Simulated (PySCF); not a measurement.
Löwdin shares of the frontier orbitals

Species: Cu(NCMe)(CN), C3H3CuN2 (singlet state).
Cartesian coordinates in Å at the PBE0-D3(BJ)/def2-SVP level; atoms count from 1:
```
atom  x, y, z in Å
Cu1    0.0250   -0.0004   -2.1145
N2     0.0210   -0.0034   -0.2461
C3     0.0144   -0.0065    0.9078
C4     0.0067   -0.0116    2.3535
H5    -0.9153    0.4596    2.7237
H6     0.8741    0.5475    2.7334
H7     0.0556   -1.0461    2.7231
C8     0.0256   -0.0035   -3.9709
N9     0.0257   -0.0050   -5.1356
```

Computed, not measured: TDDFT B3LYP/def2-SVPD, vertical, gas phase, core orbitals frozen in the response in PySCF 2.14.0, density-fitted response routines.

Kohn–Sham orbitals with the atoms that hold most of them (Löwdin shares over 4%, at most four atoms):

```
orbital  ε (eV)                            atoms
 HOMO-3   -7.94                          Cu1 99%
 HOMO-2   -7.25          N9 39%, Cu1 31%, C8 27%
 HOMO-1   -7.25          N9 39%, Cu1 31%, C8 27%
   HOMO   -7.01          Cu1 69%, C8 18%, N9 10%
   LUMO   -1.61  N2 33%, C3 32%, Cu1 12%, C4 11%
 LUMO+1   -1.61  N2 33%, C3 32%, Cu1 12%, C4 11%
 LUMO+2   -0.99   C4 32%, C3 20%, Cu1 18%, H5 9%
```

Within 0.005 eV of a neighbour in this list lie HOMO-2/HOMO-1 and LUMO/LUMO+1 (point group found: C3v); within a degenerate set the shares of single atoms can hang on how the components are chosen.

Task: The HOMO–LUMO gap is 5.40 eV. Where does the response calculation put the lowest singlet, and from which orbitals?

Result: S1 is at 4.39 eV (f = 0.016), 1.00 eV below the gap, made of HOMO→LUMO/LUMO+1 (≥95%). S1/S2 lie within about 0.01 eV of each other. Without the coupling terms of the response equations the lowest excitation would equal the gap.

For S1 the Löwdin share of copper is 69% in HOMO and 12% in LUMO (metal-to-ligand charge transfer by this measure).

Next come S2 at 4.39 eV (f 0.016), HOMO→LUMO/LUMO+1 (≥95%); S3 at 4.67 eV (f 0.0000), HOMO-2/HOMO-1→LUMO/LUMO+1 (≥81%); S4 at 4.71 eV (f 0.0000), HOMO-2/HOMO-1→LUMO/LUMO+1 (≥84%); S5 at 4.71 eV (f 0.0000), HOMO-2/HOMO-1→LUMO/LUMO+1 (≥84%).

Orbitals of the list HOMO-3 to LUMO+2 that lie within 0.01 eV of each other are written together with a slash and their weights summed (≥ marks a lower bound); for degenerate orbitals outside that list single weights are arbitrary.

Hardware: Arm Neoverse V1, one thread, no GPU (shared host). Cost: 26 s (with the writing of density and orbital grids), 0.72 GiB resident at most.
